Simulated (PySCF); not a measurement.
C₄H₁₄AlNSi, singlet, at a GFN2-xTB geometry (such geometries of metal compounds can be far from the true shape), atoms displaced at random by about 0.03 Å a coordinate; TPSS/STO-3G, gradient (PySCF).

Input for PySCF:
```python
from pyscf import gto, scf, dft

mol = gto.M(
    atom='''
Si    1.34293372    1.03848974    0.77614234
C     2.99427898    0.93351828   -0.22148471
N     0.33114136   -0.33717609    0.32993656
C     0.91434100   -1.64487980    0.59977466
Al   -1.35053692   -0.29453019   -0.37053974
C    -2.15310051   -1.94826080   -1.04152356
C    -2.29510452    1.50605860   -0.46539407
H     1.58912838    0.97141179    2.14934881
H     0.58550025    2.29016964    0.45131937
H     2.83655357    0.92008567   -1.26579915
H     3.65292269    0.07893510    0.12635863
H     3.56072579    1.86183514    0.02970549
H     1.76877293   -1.78354288    0.00416815
H     0.23329722   -2.40850846    0.26383614
H     1.18166441   -1.80354076    1.60008428
H    -2.47679142   -2.66698072   -0.32548511
H    -1.54137434   -2.52232528   -1.76507192
H    -3.07124483   -1.71464542   -1.63328442
H    -1.90712551    2.14578014   -1.14690526
H    -2.31638172    1.96055999    0.62077876
H    -3.36232423    1.31797707   -0.73206696
''',
    basis='sto-3g',
    verbose=4,
)

mf = dft.RKS(mol)
mf.xc = 'tpss'
mf.conv_tol = 1e-6
mf.kernel()
g = mf.nuc_grad_method()
grad = g.kernel()
```

The log (banner, timings and long lists left out):

```
PySCF version 2.14.0

[INPUT] verbose = 4
[INPUT] num. atoms = 21
[INPUT] num. electrons = 72
[INPUT] charge = 0
[INPUT] spin (= nelec alpha-beta = 2S) = 0
[INPUT] symmetry False subgroup None
[INPUT] Mole.unit = angstrom
[INPUT] Symbol           X                Y                Z      unit          X                Y                Z       unit  Magmom
[INPUT]  1 Si     1.342933720000   1.038489740000   0.776142340000 AA    2.537776934243   1.962461191771   1.466696456279 Bohr   0.0
[INPUT]  2 C      2.994278980000   0.933518280000  -0.221484710000 AA    5.658367212742   1.764093881475  -0.418545442679 Bohr   0.0
[INPUT]  3 N      0.331141360000  -0.337176090000   0.329936560000 AA    0.625766478916  -0.637170465852   0.623489736881 Bohr   0.0
[INPUT]  4 C      0.914341000000  -1.644879800000   0.599774660000 AA    1.727854074461  -3.108372329829   1.133409843854 Bohr   0.0
[INPUT]  5 Al    -1.350536920000  -0.294530190000  -0.370539740000 AA   -2.552144899914  -0.556581394516  -0.700218626868 Bohr   0.0
[INPUT]  6 C     -2.153100510000  -1.948260800000  -1.041523560000 AA   -4.068770282561  -3.681679331226  -1.968194280682 Bohr   0.0
[INPUT]  7 C     -2.295104520000   1.506058600000  -0.465394070000 AA   -4.337118970051   2.846038281546  -0.879467332297 Bohr   0.0
[INPUT]  8 H      1.589128380000   0.971411790000   2.149348810000 AA    3.003017414974   1.835702237274   4.061680597060 Bohr   0.0
[INPUT]  9 H      0.585500250000   2.290169640000   0.451319370000 AA    1.106435118364   4.327793398394   0.852870004011 Bohr   0.0
[INPUT] 10 H      2.836553570000   0.920085670000  -1.265799150000 AA    5.360309384957   1.738709927437  -2.392013722207 Bohr   0.0
[INPUT] 11 H      3.652922690000   0.078935100000   0.126358630000 AA    6.903023438309   0.149165720615   0.238783204175 Bohr   0.0
[INPUT] 12 H      3.560725790000   1.861835140000   0.029705490000 AA    6.728796547776   3.518358503691   0.056135240496 Bohr   0.0
[INPUT] 13 H      1.768772930000  -1.783542880000   0.004168150000 AA    3.342496414244  -3.370407574618   0.007876661946 Bohr   0.0
[INPUT] 14 H      0.233297220000  -2.408508460000   0.263836140000 AA    0.440867851422  -4.551421358098   0.498578046362 Bohr   0.0
[INPUT] 15 H      1.181664410000  -1.803540760000   1.600084280000 AA    2.233022106046  -3.408198090890   3.023721065422 Bohr   0.0
[INPUT] 16 H     -2.476791420000  -2.666980720000  -0.325485110000 AA   -4.680457451473  -5.039863140295  -0.615077715524 Bohr   0.0
[INPUT] 17 H     -1.541374340000  -2.522325280000  -1.765071920000 AA   -2.912775358032  -4.766503976267  -3.335502518960 Bohr   0.0
[INPUT] 18 H     -3.071244830000  -1.714645420000  -1.633284420000 AA   -5.803811590186  -3.240210244540  -3.086460237319 Bohr   0.0
[INPUT] 19 H     -1.907125510000   2.145780140000  -1.146905260000 AA   -3.603944899071   4.054936788131  -2.167336832223 Bohr   0.0
[INPUT] 20 H     -2.316381720000   1.960559990000   0.620778760000 AA   -4.377327050749   3.704921431880   1.173101840347 Bohr   0.0
[INPUT] 21 H     -3.362324230000   1.317977070000  -0.732066960000 AA   -6.353871936689   2.490615700757  -1.383406059243 Bohr   0.0

nuclear repulsion = 437.359766907066
number of shells = 39
number of NR pGTOs = 171
number of NR cGTOs = 57
basis = sto-3g
ecp = {}

******** <class 'pyscf.dft.rks.RKS'> ********
method = RKS
initial guess = minao
damping factor = 0
level_shift factor = 0
DIIS = <class 'pyscf.scf.diis.CDIIS'>
diis_start_cycle = 1
diis_space = 8
diis_damp = 0
SCF conv_tol = 1e-06
SCF conv_tol_grad = None
SCF max_cycles = 50
direct_scf = True
direct_scf_tol = 1e-13
XC library pyscf.dft.libxc version 7.1.2
    S. Lehtola, C. Steigemann, M. J. T. Oliveira, and M. A. L. Marques,  SoftwareX 7, 1–5 (2018)
XC functionals = tpss
    J. Tao, J. P. Perdew, V. N. Staroverov, and G. E. Scuseria,  Phys. Rev. Lett. 91, 146401 (2003)
    J. P. Perdew, J. Tao, V. N. Staroverov, and G. E. Scuseria,  J. Chem. Phys. 120, 6898 (2004)
    J. Tao, J. P. Perdew, V. N. Staroverov, and G. E. Scuseria,  Phys. Rev. Lett. 91, 146401 (2003)
    J. P. Perdew, J. Tao, V. N. Staroverov, and G. E. Scuseria,  J. Chem. Phys. 120, 6898 (2004)
radial grids:
    Treutler-Ahlrichs [JCP 102, 346 (1995); DOI:10.1063/1.469408] (M4) radial grids

becke partition: Becke, JCP 88, 2547 (1988); DOI:10.1063/1.454033
pruning grids: <function nwchem_prune>
grids dens level: 3
symmetrized grids: False
atomic radii adjust function: <function treutler_atomic_radii_adjust>
small_rho_cutoff = 0
Set gradient conv threshold to 0.001
Initial guess from minao.
tot grids = 246048
init E= -738.460829835999
  HOMO = -0.321331586592238  LUMO = 0.00602778414416566  gap/eV = 8.90790
cycle= 1 E= -738.630236180539  delta_E= -0.169  |g|= 0.771  |ddm|= 5.33
  HOMO = 0.0795039261406592  LUMO = 0.2113121042045  gap/eV = 3.58668
cycle= 2 E= -737.807017507067  delta_E= 0.823  |g|= 1.79  |ddm|=  3.2
  HOMO = -0.0905557153893123  LUMO = 0.189085356776688  gap/eV = 7.60942
cycle= 3 E= -738.792793856477  delta_E= -0.986  |g|= 0.294  |ddm|= 2.52
  HOMO = -0.0565097236328367  LUMO = 0.16576328212071  gap/eV = 6.04836
cycle= 4 E= -738.822611586249  delta_E= -0.0298  |g|= 0.0605  |ddm|= 0.519
  HOMO = -0.0663682985998624  LUMO = 0.150147999450035  gap/eV = 5.89171
cycle= 5 E= -738.823706932668  delta_E= -0.0011  |g|= 0.0196  |ddm|= 0.123
  HOMO = -0.0647030299283589  LUMO = 0.1539456486346  gap/eV = 5.94973
cycle= 6 E= -738.823859215905  delta_E= -0.000152  |g|= 0.00356  |ddm|= 0.0359
  HOMO = -0.0648393281765292  LUMO = 0.154252326072963  gap/eV = 5.96179
cycle= 7 E= -738.823863101086  delta_E= -3.89e-06  |g|= 0.00137  |ddm|= 0.00589
  HOMO = -0.0649902998263643  LUMO = 0.154239706909712  gap/eV = 5.96555
cycle= 8 E= -738.823863715063  delta_E= -6.14e-07  |g|= 0.000247  |ddm|= 0.00202
  HOMO = -0.0651022131156249  LUMO = 0.154229379643213  gap/eV = 5.96832
Extra cycle  E= -738.823863682697  delta_E= 3.24e-08  |g|= 0.0004  |ddm|= 0.000995
converged SCF energy = -738.823863682697

******** <class 'pyscf.grad.rks.Gradients'> for <class 'pyscf.dft.rks.RKS'> ********
unit = Eh/Bohr
grid_response = False
--------------- RKS gradients ---------------
         x                y                z
0 Si     0.0098801213    -0.0055522843     0.0459423476
1 C    -0.0127034480    -0.0090914947    -0.0689903946
2 N     0.0558539837    -0.0329784634     0.0145502131
3 C     0.0257709453    -0.0080071388     0.0307434081
4 Al    -0.0121045823    -0.0222469816    -0.0050126906
5 C     0.0010491642    -0.0246959266     0.0334750145
6 C     0.0326825499     0.0867263558    -0.1010544523
7 H    -0.0102383749    -0.0024587437    -0.0293088482
8 H    -0.0138034835     0.0184549163    -0.0050530593
9 H     0.0042061020     0.0057123991     0.0379214161
10 H     0.0166271731    -0.0137380662     0.0122928494
11 H     0.0015271719     0.0068829676     0.0062175815
12 H    -0.0506881006     0.0104921641     0.0252274771
13 H     0.0172177321     0.0218870989    -0.0011060552
14 H    -0.0121690331     0.0109375413    -0.0556307129
15 H     0.0067000684     0.0182605745    -0.0279688373
16 H    -0.0064570180    -0.0048903387    -0.0043256535
17 H    -0.0055231536    -0.0026774348    -0.0066018191
18 H    -0.0355461861    -0.0598039579     0.0526554684
19 H    -0.0038080248     0.0106451327     0.0473697309
20 H    -0.0085324390    -0.0038565343    -0.0013228582
----------------------------------------------
```
